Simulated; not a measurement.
Geometry optimisation, UKS PBE0-D4/6-31G*.

Input:

```yaml
crystal:
  periodic: [false, false, false]
  atoms:
    - { symbol: Si, position_ang: [0.000301, -3.0e-06, -0.254262] }
    - { symbol: H, position_ang: [0.000115, -4.6e-05, 1.219384] }
    - { symbol: H, position_ang: [1.403428, 0.000213, -0.748257] }
    - { symbol: H, position_ang: [-0.70135, 1.214994, -0.74849] }
    - { symbol: H, position_ang: [-0.700999, -1.215184, -0.748536] }
    - { symbol: C, position_ang: [-3.1e-05, -1.8e-05, 3.534127] }
    - { symbol: F, position_ang: [-0.678599, -1.056378, 3.936481] }
    - { symbol: F, position_ang: [1.254101, -0.059503, 3.936453] }
    - { symbol: F, position_ang: [-0.575566, 1.115825, 3.936502] }
magnetization:
  spin_polarized: true
  initial_magnetization: 1
basis:
  gaussian: { orbitals: "6-31G*" }
hamiltonian:
  xc: pbe0
  dispersion: d4
relax:
  f_tol: 0.03
  max_steps: 50
```

Command:

```bash
$ dft run input.yaml --threads 2 --pin off --max-ram 3072MiB --backend cpu --events-out ev --progress --plain --runs-dir out
```

Where does it end, and by what steps?

The forces met the threshold. After 2 steps the energy has fallen by 0.026 eV; C6 moved furthest, 0.22 Å.

```json
{"step": "0", "energy less start (eV)": "0.0000", "largest force component (eV/Å)": "0.396", "accepted": "yes"}
{"step": "1", "energy less start (eV)": "-0.0255", "largest force component (eV/Å)": "0.053", "accepted": "yes"}
{"step": "2", "energy less start (eV)": "-0.0262", "largest force component (eV/Å)": "0.010", "accepted": "yes"}
```

```xyz
9
Properties=species:S:1:pos:R:3
Si 0.000 0.000 -0.433
H 0.000 0.000 1.056
H 1.403 0.000 -0.928
H -0.701 1.215 -0.929
H -0.701 -1.215 -0.929
C 0.000 0.000 3.757
F -0.679 -1.057 4.156
F 1.255 -0.060 4.156
F -0.576 1.117 4.156
```

Whether the end is a true minimum wasn't checked by a vibrational analysis.

The run took 13 s on 2 threads of Arm Neoverse V1, with other jobs on the host, peak memory 0.24 GiB.
